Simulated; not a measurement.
Isoelectronic series with 49 electrons, all held in the configuration [Kr] 4d10 5s2 5p1, which need not be the ground one along the series. Calculated with a radial shooting solver on a logarithmic mesh with Libxc functionals: scalar-relativistic Kohn-Sham, PBE, spin-polarised, spherical densities, point nucleus; open shells are filled with parallel spins first (spin-orbit coupling, left out, can overturn this in heavy ions). Total energies (hartree) and orbital eigenvalues (hartree) (* marks an orbital that is empty in some or all of the ions):

| ion | E (hartree) | 5p down* | 5p up | 5s down | 5s up | 4d down |
|---|---|---|---|---|---|---|
| In | -5881.64187 | -0.07793 | -0.10211 | -0.28912 | -0.31029 | -0.68096 |
| Xe5+ | -7441.36832 | -2.14970 | -2.19533 | -2.68703 | -2.73080 | -4.40004 |
| Pr10+ | -9211.5300 | -5.53478 | -5.59464 | -6.41303 | -6.47133 | -10.04100 |
| Gd15+ | -11198.1452 | -10.06645 | -10.13896 | -11.33460 | -11.40569 | -17.39241 |
| Tm20+ | -13409.0019 | -15.70746 | -15.79194 | -17.43739 | -17.52050 | -26.39789 |
| W25+ | -15853.5850 | -22.44939 | -22.54548 | -24.73814 | -24.83279 | -37.03623 |
| Au30+ | -18543.3392 | -30.29609 | -30.40355 | -33.27119 | -33.37703 | -49.30039 |
| Ac40+ | -24716.9132 | -49.35168 | -49.48146 | -54.24585 | -54.37317 | -78.71142 |
| Pu45+ | -28238.8015 | -60.59544 | -60.73617 | -66.83500 | -66.97254 | -95.87023 |
| Es50+ | -32084.6133 | -73.01213 | -73.16369 | -80.96010 | -81.10738 | -114.6763 |

Estimate the row of Po35+.

Answer. E (hartree) -21492.1263; 5p down* -39.25833; 5p up -39.37702; 5s down -43.08558; 5s up -43.20232; 4d down -63.19059.

Cost: 11 timed runs behind this took 0.22 to 0.24 s of wall time each (median 0.23 s), on one thread (processor not recorded).
